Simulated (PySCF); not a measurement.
Species: C4H8F2S.
Z-matrix (Å and degrees, PBE0-D3(BJ)/def2-SVP geometry), rows numbered from 1:
```
C 
C   1  1.5184
S   2  1.8388  1  111.64
C   2  1.5238  1  111.92  3  -121.23
C   4  1.5083  2  114.21  1  -169.68
F   5  1.3560  4  109.72  2    59.40
F   5  1.3533  4  109.56  2   177.37
H   1  1.1006  2  110.76  3    60.93
H   1  1.0998  2  111.17  3   -58.86
H   1  1.1026  2  110.54  3  -178.77
H   2  1.1013  1  110.03  3   119.01
H   3  1.3498  2   96.41  1    71.52
H   4  1.1024  2  109.18  1   -50.11
H   4  1.1029  2  110.67  1    67.57
H   5  1.1030  4  113.37  2   -61.14
```

Level: wB97X-D/def2-SVPD in PySCF, non-relativistic, on one gas-phase PBE0-D3(BJ)/def2-SVP geometry that isn't relaxed in the solvent. The solvent is an IEF-PCM continuum (Bondi radii, 1.10 Å for H, scaled by 1.2). Specific hydrogen bonds and non-electrostatic terms are outside this model.

Gas phase at wB97X-D/def2-SVPD: HOMO -9.03 eV, LUMO 1.70 eV, dipole 2.39 D.

Task: What does the continuum do to the energy, the frontier levels and the dipole at wB97X-D/def2-SVPD in dichloromethane and water?

Result: 
| solvent | ε | E(solvent) − E(gas) (kcal/mol) | polarisation term (kcal/mol) | distortion of the solute (kcal/mol) | HOMO (eV) | LUMO (eV) | dipole (D) |
| --- | --- | --- | --- | --- | --- | --- | --- |
| dichloromethane | 8.93 | -4.66 | -5.23 | 0.57 | -8.91 | 2.03 | 2.87 |
| water | 78.36 | -5.51 | -6.33 | 0.82 | -8.91 | 2.07 | 2.96 |

The polarisation term is half the interaction of the solute with the surface charges that it induces; the rest is the cost of distorting the solute's density. The sum is the electrostatic part of solvation alone. From dichloromethane to water the lowering changes by a factor 1.18, Onsager's factor (ε − 1)/(2ε + 1) by 1.17 and ε itself by 8.8.

Task: Which radius a makes the point-dipole formula ΔE = −[(ε − 1)/(2ε + 1)]·μ²/a³ give the value in water, with the gas-phase dipole?

Result: μ = 0.941 au and |ΔE| = 0.00879 Eh give a = 1.94 Å; the farthest nucleus lies 3.12 Å from the centroid of the nuclei, so such a sphere wouldn't even hold the nuclei. The formula assumes a rigid point dipole at the centre of a sphere.

Task: How does the static polarisability (wB97X-D/def2-SVPD, frozen core, with the continuum's full static response) change?

Result: 
```
         medium  isotropic (au)  principal values (au)  ⟨r²⟩ of the electrons (bohr²)
            gas            72.2       63.5, 74.1, 78.9                         1128.1
dichloromethane            93.5      85.5, 93.6, 101.6                         1128.5
          water            98.8      91.8, 97.7, 107.0                         1128.6
```

The isotropic value in water is 1.37 times the gas-phase one; no cavity-field correction is applied. ⟨r²⟩ is taken about the centre of nuclear charge.

The pairwise dispersion term of wB97X-D wasn't added to the energies; at a given geometry it leaves orbitals and properties as they are.

Time and hardware: 3 timed runs behind this (TDDFT wB97X-D/def2-SVPD; inputs of 15 atoms) took 44 to 60 s of wall time each, on one thread (processor not recorded).
